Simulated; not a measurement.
All-electron atom: Co3+ in [Ar] 3d6. Calculated with a radial shooting solver on a logarithmic mesh with Libxc functionals: scalar-relativistic Kohn-Sham, PBEsol, spin-polarised, spherical densities, point nucleus; open shells are filled with parallel spins first.

Local quantities along the radius. ELF = 1/(1 + alpha^2) is the electron localisation function; alpha = (tau - tau_W)/tau_unif compares the Pauli kinetic energy density with that of the uniform gas (summed over spins); 4 pi r^2 rho is in e/bohr; -r V(r) is the screened charge that the Kohn-Sham potential of spin up presents (atomic units); r v_xc is r times the local exchange-correlation potential of spin up (hartree bohr). tau is taken from the large components.

r (bohr)	ELF	alpha	4 pi r^2 rho	-r V(r)	r v_xc
0.002753	1.000	0.01685	1.225	26.75	-0.08480
0.003585	1.000	0.01753	1.966	26.67	-0.1022
0.004668	1.000	0.01869	3.112	26.56	-0.1242
0.006029	1.000	0.02045	4.776	26.42	-0.1507
0.007851	0.999	0.02324	7.264	26.24	-0.1842
0.01022	0.999	0.02761	10.73	26.00	-0.2243
0.01331	0.999	0.03470	15.25	25.70	-0.2710
0.0172	0.998	0.04636	20.45	25.32	-0.3216
0.02239	0.995	0.06833	26.03	24.83	-0.3769
0.02916	0.987	0.1127	30.59	24.23	-0.4309
0.03796	0.957	0.2119	32.65	23.48	-0.4768
0.04943	0.831	0.4505	31.37	22.59	-0.5080
0.06386	0.523	0.9547	27.99	21.55	-0.5225
0.08315	0.292	1.558	25.63	20.30	-0.5369
0.1083	0.359	1.336	27.80	18.90	-0.6094
0.141	0.641	0.7490	33.64	17.35	-0.7384
0.1821	0.806	0.4910	36.66	15.70	-0.8395
0.2371	0.784	0.5246	31.25	13.90	-0.8705
0.3088	0.433	1.144	20.48	12.05	-0.8177
0.4021	0.185	2.097	14.51	10.18	-0.7934
0.5194	0.473	1.055	16.35	8.514	-0.9720
0.6763	0.765	0.5539	18.31	6.858	-1.116
0.8806	0.773	0.5413	14.36	5.492	-1.137
1.147	0.607	0.8052	7.621	4.555	-1.022
1.481	0.294	1.550	2.930	3.987	-0.8183
1.929	0.072	3.579	0.7953	3.609	-0.5702
2.511	0.011	9.451	0.1527	3.423	-0.4168
3.27	0.001	33.37	0.01770	3.303	-0.3025
4.224	0.000	188.1	0.001052	3.141	-0.1406

On this mesh the ELF has minima near r = 0.095, 0.40 bohr, which separate the shells, and maxima near 0.21 (0.82), 0.77 (0.79).

Self-consistent cycle (total energy in hartree, residual of the potential): 1: -1385.264328, 7e+00; 2: -1388.559235, 4e+00; 3: -1389.758669, 4e-01; 4: -1389.773102, 5e-01; 5: -1389.804678, 2e-02; 6: -1389.804798, 1e-03; 7: -1389.804801, 1e-03; 8: -1389.804800, 4e-04; 9: -1389.804800, 1e-04; 10: -1389.804800, 1e-06; 11: -1389.804800, 1e-06; 12: -1389.804800, 2e-07; 13: -1389.804800, 9e-09; 14: -1389.804800, 2e-09.

Timing: the run behind this took 0.18 s on one thread (processor not recorded).
